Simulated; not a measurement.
Basis sets compared for Be(vinyl)2 (C4H6Be). Total charge 0; singlet. Geometry PBE0-D4/def2-SVP. The program on 2 threads of Arm Neoverse N1 on a shared host; times are rough, and most runs start from earlier orbitals.

| atom | x (Å) | y (Å) | z (Å) |
| --- | --- | --- | --- |
| Be1 | -0.1181 | 0.4609 | -0.0637 |
| C2 | -1.5809 | 0.1675 | 0.6921 |
| C3 | -1.6815 | -0.5571 | 1.8217 |
| H4 | -2.5351 | 0.5541 | 0.3005 |
| H5 | -0.8056 | -0.9990 | 2.3145 |
| H6 | -2.6389 | -0.7534 | 2.3229 |
| C7 | 1.3557 | 0.7117 | -0.8136 |
| C8 | 1.8600 | -0.1399 | -1.7255 |
| H9 | 1.9863 | 1.5882 | -0.5963 |
| H10 | 1.3310 | -1.0519 | -2.0313 |
| H11 | 2.8271 | 0.0190 | -2.2214 |

Binding counts from free atoms (Be singlet, C triplet, H doublet) in the same basis, without a counterpoise term.

```
              level  functions  energy (Eh)  HOMO (eV)  LUMO (eV)  binding per atom (eV)  wall time
          HF/STO-3G         31    -167.4549      -8.42       5.80                   3.74      0.2 s
           HF/6-31G         57    -169.4952      -9.90       2.88                   3.04      0.5 s
       HF/def2-TZVP        179    -169.6121     -10.03       1.80                   3.14      1.8 s
    PBE-D4/def2-SVP         95    -170.3475      -6.66      -1.72                   4.30      1.9 s
   PBE-D4/def2-TZVP        179    -170.5344      -6.73      -1.80                   4.27      3.4 s
r2SCAN-D4/def2-TZVP        179    -170.6690      -6.91      -1.54                   4.18      6.5 s
   PBE0-D4/def2-SVP         95    -170.3756      -7.77      -0.81                   4.24      2.2 s
  PBE0-D4/def2-TZVP        179    -170.5590      -7.80      -0.86                   4.20      4.3 s
```

Task: Estimate the rows for PBE-D4/def2-TZVPD, r2SCAN-D4/def2-TZVPD, PBE0-D4/def2-TZVPD.

Result: 
| level | functions | energy (Eh) | HOMO (eV) | LUMO (eV) | binding per atom (eV) | wall time |
| --- | --- | --- | --- | --- | --- | --- |
| PBE-D4/def2-TZVPD | 224 | -170.5360 | -6.75 | -1.84 | 4.27 | 4.9 s |
| r2SCAN-D4/def2-TZVPD | 224 | -170.6701 | -6.93 | -1.57 | 4.18 | 9.5 s |
| PBE0-D4/def2-TZVPD | 224 | -170.5604 | -7.82 | -0.92 | 4.20 | 6.5 s |
